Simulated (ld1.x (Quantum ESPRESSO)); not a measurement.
# Pseudopotential generation for thorium: RRKJ, PBEsol, scalar-relativistic.

```json
{
  "Element": "thorium",
  "Generator": "ld1.x (Quantum ESPRESSO) 7.5",
  "Type": "norm-conserving RRKJ (Kleinman–Bylander form)",
  "Functional": "PBEsol",
  "Relativity": "scalar-relativistic",
  "Frozen core": "[Xe] 4f14 5d10",
  "Valence charge": "12",
  "Reference configuration": "5f0 6s2 6p6 6d2 7s2 7p0",
  "Partial waves": "6s (bound): rc 3.22 bohr; 6p (bound): rc 4.34 bohr; 5f (bound, empty): rc 2.24 bohr; 6d (bound): rc 5.52 bohr",
  "Local potential": "the d channel",
  "Core correction": "Bessel-smoothed model core inside 1.15 bohr"
}
```

Occupied shells without a wave of their own: 7s. They enter only through the test configuration that unscreens the potential, and ld1.x also counts them in the model core charge.

All-electron outer shells of the reference configuration (PBEsol, scalar-relativistic, ld1.x):

```json
{"shell": "5p", "level (eV)": "-190.49", "outermost node (bohr)": "0.42", "outermost maximum (bohr)": "0.73"}
{"shell": "5d", "level (eV)": "-90.87", "outermost node (bohr)": "0.44", "outermost maximum (bohr)": "0.83"}
{"shell": "6s", "level (eV)": "-45.96", "outermost node (bohr)": "0.81", "outermost maximum (bohr)": "1.40"}
{"shell": "6p", "level (eV)": "-23.35", "outermost node (bohr)": "0.93", "outermost maximum (bohr)": "1.67"}
{"shell": "7s", "level (eV)": "-4.45", "outermost node (bohr)": "1.82", "outermost maximum (bohr)": "3.53"}
{"shell": "5f", "level (eV)": "-3.84", "outermost node (bohr)": "0.46", "outermost maximum (bohr)": "1.15"}
{"shell": "6d", "level (eV)": "-3.10", "outermost node (bohr)": "1.13", "outermost maximum (bohr)": "2.43"}
{"shell": "7p", "level (eV)": "-1.23", "outermost node (bohr)": "2.27", "outermost maximum (bohr)": "4.83"}
```

Results:

```
Configuration tests : no test is counted, since the test run did not reproduce the reference configuration
```

A Bessel basis up to 400 Ry misses an occupied level by 0.05 Ry, so cutoffs and ghosts were not judged. The potential misses its own reference levels by up to 2.3 eV, so it is not fit for use. ld1.x takes every shell without a wave as core, so the model core holds the 7s electrons as well and exchange and correlation see them twice. This cancels in the reference configuration, but the file is broken for other ones, and its errors say nothing about a proper core correction.

Generation and tests took about 7.6 s on one core of a shared server CPU.
